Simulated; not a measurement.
Charge is removed step by step from the 6s1/2 level of Fm, starting from [Rn] 5f12 7s2. Method: Dirac Kohn-Sham, PBE, spin-unpolarised, spherical densities, point nucleus; open shells fill j = l - 1/2 first; computed with a radial shooting solver on a logarithmic mesh with Libxc functionals.

removed (e)  E - E(0) (eV)  eigenvalue (eV)  E minus straight line (eV)
0                    0.000          -59.633                       0.000
0.25                15.257          -62.449                      -1.114
0.5                 31.236          -65.407                      -1.507
0.75                47.970          -68.482                      -1.144
1                   65.485          -71.658                       0.000

Removing the whole electron costs 65.485 eV by Delta-SCF, against 59.633 eV from minus the eigenvalue at the starting occupation. Slater's transition state (half an electron removed) gives 65.407 eV. Integrating minus the eigenvalue over the occupation (Janak's theorem) gives 65.486 eV. The mean slope of the eigenvalue, de/dn, is 12.0 eV per electron.

Run times: 5 timed runs behind this took 0.31 to 0.32 s of wall time each (median 0.31 s), on one thread (processor not recorded).
